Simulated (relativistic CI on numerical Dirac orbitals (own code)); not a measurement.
**Radial parameters of Lv LXXV**

These numbers are calculated, not measured: Dirac-Coulomb-Breit CI, KLI orbitals optimised for each configuration, model QED (radiative potential, 1s self-energy scaled to tabulated hydrogen-like ionisation energies up to Z = 110 and extrapolated), unscaled Slater integrals (own radial code, finite nucleus).

Slater integrals F^k, G^k are unscaled and averaged over j, outside the closed core [Ar] 3d10; ζ comes from projecting the Hamiltonian with its Breit term on Σ l·s of the shell.

- 4s2.4p6.4d6: F^2(4d,4d) = 439080, F^4(4d,4d) = 298840, ζ(4d) = 598110 cm⁻¹; <r>(4d) = 0.2248, <r^2>(4d) = 0.05805 (bohr units).
- 4s2.4p6.4d5.4f: F^2(4d,4d) = 438900, F^4(4d,4d) = 298720, ζ(4d) = 597680, F^2(4d,4f) = 445700, F^4(4d,4f) = 287800, G^1(4d,4f) = 419230, G^3(4d,4f) = 299600, G^5(4d,4f) = 223380, ζ(4f) = 136800 cm⁻¹; <r>(4d) = 0.2249, <r^2>(4d) = 0.0581, <r>(4f) = 0.2049, <r^2>(4f) = 0.04728 (bohr units).
- 4s2.4p5.4d7: ζ(4p) = 5.9732e+06, F^2(4d,4d) = 439070, F^4(4d,4d) = 298820, F^2(4p,4d) = 438290, G^1(4p,4d) = 531280, G^3(4p,4d) = 340150, ζ(4d) = 597520 cm⁻¹; <r>(4p) = 0.2205, <r^2>(4p) = 0.05571, <r>(4d) = 0.2248, <r^2>(4d) = 0.05804 (bohr units).

Task: Give the Racah parameters of the d shell in 4s2.4p6.4d6.

Result: B = F²/49 − 5F⁴/441 = 5573 cm⁻¹ and C = 35F⁴/441 = 23717 cm⁻¹.

Averages of the first 10 configurations, taken without configuration mixing, which lowers the lowest level and can move excited configurations by several eV; other configurations of the list can lie among them:

| Configuration | Parity | States | Average energy above the lowest level (eV) |
| --- | --- | --- | --- |
| 4s2.4p6.4d6 | even | 210 | 304.1 |
| 4s2.4p6.4d5.4f | odd | 3528 | 810.3 |
| 4s2.4p5.4d7 | odd | 720 | 1148.9 |
| 4s2.4p4.4d8 | even | 675 | 1999.6 |
| 4s.4p6.4d7 | even | 240 | 2140.9 |
| 4s.4p6.4d6.4f | odd | 5880 | 2642.5 |
| 4s2.4p6.4d5.5s | even | 504 | 1786.0 |
| 4p6.4d8 | even | 45 | 3987.2 |
| 4s2.4p6.4d5.5p | odd | 1512 | 2228.5 |
| 4s2.4p6.4d4.5s2 | even | 210 | 3282.3 |

The calculation behind this took 2.3 s of wall time on one thread (processor not recorded).
